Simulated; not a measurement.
Question: Species: Cn. Configuration: [Rn] 5f14 6d10 7s2 (a chosen configuration; the ground configuration is not known). Calculated with a radial shooting solver on a logarithmic mesh with Libxc functionals: Dirac Kohn-Sham, LDA (Slater exchange, Perdew-Wang correlation), spin-unpolarised, spherical densities, point nucleus. Some entries of the table are withheld. Estimate them.

orbital,occ.,eigenvalue (eV),r(max) (bohr),<r> (bohr)
1s1/2,2,-192819.7,0.005193,(1)
2s1/2,2,-39185.61,0.03438,0.03998
2p1/2,2,-37944.14,0.02250,0.03116
2p3/2,4,-27048.29,0.03459,0.04462
3s1/2,2,-10480.22,0.09926,0.1062
3p1/2,2,-9933.300,0.09055,0.09852
3p3/2,4,-7298.024,0.1140,0.1225
3d3/2,4,-6535.043,0.08611,0.1044
3d5/2,6,-6087.809,0.09181,0.1109
4s1/2,2,-2984.747,0.2201,0.2283
4p1/2,2,-2728.819,0.2150,0.2244
4p3/2,4,-1978.302,0.2580,0.2684
4d3/2,4,-1607.855,0.2439,0.2597
4d5/2,6,-1487.578,0.2549,0.2713
4f5/2,6,-1000.984,0.2081,0.2505
4f7/2,8,-965.6136,0.2128,0.2559
5s1/2,2,-770.0864,0.4386,0.4516
5p1/2,2,-658.1188,0.4436,0.4602
5p3/2,4,-442.5437,0.5246,0.5469
5d3/2,4,-287.6222,(2),0.5785
5d5/2,6,-257.3884,(3),0.6044
6s1/2,2,-136.6422,0.8707,(4)
6p1/2,2,-97.0523,0.9169,0.9920
5f5/2,6,-75.0517,0.6086,0.7036
5f7/2,8,-68.7308,0.6213,0.7208
6p3/2,4,-52.6427,1.114,1.232
6d3/2,4,-10.3400,(5),1.667
7s1/2,2,-9.7672,2.063,2.442
6d5/2,6,-7.1455,(6),1.829

Answer: 
(1) 1s1/2 <r> (bohr): 0.009725
(2) 5d3/2 r(max) (bohr): 0.5422
(3) 5d5/2 r(max) (bohr): 0.5650
(4) 6s1/2 <r> (bohr): 0.9257
(5) 6d3/2 r(max) (bohr): 1.346
(6) 6d5/2 r(max) (bohr): 1.436

The calculation behind this needed 0.26 s of wall time on one thread (processor not recorded).
